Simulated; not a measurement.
The numbers below are computed, except where a source is named.
The neon ion Ne2+, configuration [He] 2s2 2p4. Code: a radial shooting solver on a logarithmic mesh with Libxc functionals. Model: scalar-relativistic Kohn-Sham, exchange-only r2SCAN, spin-polarised, spherical densities, finite nucleus; open shells are filled with parallel spins first; meta-GGA in the generalised Kohn-Sham scheme; Fermi nuclear charge, rms radius 3.0055 fm.

Normalised radial functions P(r) = r R(r), r in bohr:

r,1s down,2s down,2p up
0.007543,0.4289,0.1070,0.0019
0.009287,0.5187,0.1294,0.0028
0.01134,0.6203,0.1547,0.0041
0.01397,0.7436,0.1853,0.0062
0.01706,0.8802,0.2191,0.0091
0.021,1.0414,0.2588,0.0135
0.02565,1.2138,0.3008,0.0196
0.03158,1.4081,0.3476,0.0288
0.03858,1.6038,0.3936,0.0415
0.0475,1.8067,0.4390,0.0602
0.05801,1.9882,0.4759,0.0853
0.07142,2.1443,0.5004,0.1213
0.08724,2.2422,0.5023,0.1680
0.1074,2.2670,0.4717,0.2320
0.1312,2.1983,0.4008,0.3106
0.1615,2.0205,0.2752,0.4115
0.1973,1.7529,0.1009,0.5258
0.2429,1.3998,-0.1320,0.6594
0.2967,1.0303,-0.3929,0.7935
0.3653,0.6686,-0.6722,0.9230
0.4497,0.3782,-0.9158,1.0237
0.5493,0.1894,-1.0743,1.0717
0.6763,0.0763,-1.1276,1.0533
0.826,0.0253,-1.0606,0.9646
1.017,0.0061,-0.8865,0.8082
1.242,0.0011,-0.6614,0.6196
1.529,0.0001,-0.4229,0.4174
1.868,0.0000,-0.2338,0.2492
2.3,0.0000,-0.1030,0.1230
2.809,0.0000,-0.0371,0.0513

1s down: eigenvalue -886.47 eV, 0 radial nodes, <r> = 0.157 bohr, 90 % of the charge inside 0.281 bohr. 2s down: eigenvalue -75.684 eV, 1 radial node at r = 0.217 bohr, <r> = 0.841 bohr, 90 % of the charge inside 1.33 bohr. 2p up: eigenvalue -57.444 eV, 0 radial nodes, <r> = 0.798 bohr, 90 % of the charge inside 1.34 bohr.

The run behind this needed 0.11 s (wall time) on one thread (processor not recorded).
